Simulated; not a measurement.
Task: Charge is removed step by step from the 1s1/2 level of Pt2+, starting from [Xe] 4f14 5d8. Level of theory: Dirac Kohn-Sham, LDA (Slater exchange, Perdew-Wang correlation), spin-unpolarised, spherical densities, finite nucleus; open shells fill j = l - 1/2 first; Fermi nuclear charge, rms radius 5.427 fm (a radial shooting solver on a logarithmic mesh with Libxc functionals). At the starting occupation the eigenvalue is -78230 eV. Estimate the energy to remove one whole electron from this level, the eigenvalue at the end, and how far E(n) bends from a straight line.

Result: Delta-SCF 78827 eV; final eigenvalue -79419 eV; the deviation from the straight line is -148.701 eV at 0.5 electron removed, the largest on the grid computed. Slater's transition state (half an electron removed) gives 78828 eV. Integrating minus the eigenvalue over the occupation (Janak's theorem) gives 78827 eV. The mean slope of the eigenvalue, de/dn, is 1190 eV per electron.

Run times: 5 timed runs behind this took 0.19 to 0.21 s of wall time each (median 0.2 s), on one thread (processor not recorded).
